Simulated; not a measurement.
Results at the PBE0-D4/def2-TZVP geometry: size of the dipole moment (PBE/def2-TZVPP) 1.57 D; HOMO–LUMO gap (PBE/def2-TZVPP) 5.12 eV; LUMO energy (PBE0/def2-TZVPP) -1.03 eV.

Each molecule was computed in one conformer, which needn't be the lowest.

Which molecule gave them?
A. `C[C](C)(C)[Sn]([F])([F])[C](C)(C)C`
B. `CC[O][Sn]([F])([O]CC)[O]CC`
C. `C[O][SnH]([SH])[Cl]`
D. `[CH3][Sn]([OH])([OH])[F]`

D. The others give `C[O][SnH]([SH])[Cl]`: 0.73, 4.11, -1.52; `C[C](C)(C)[Sn]([F])([F])[C](C)(C)C`: 4.07, 4.56, -0.61; `CC[O][Sn]([F])([O]CC)[O]CC`: 2.25, 3.85, -1.65.

Wall times of runs on species here: PBE0-D4/def2-TZVP vibrational analysis (2 runs), 2.4 to 2.8 min each. They ran on 4 threads of Arm Neoverse V1 (where recorded). Some shared hosts; development build.
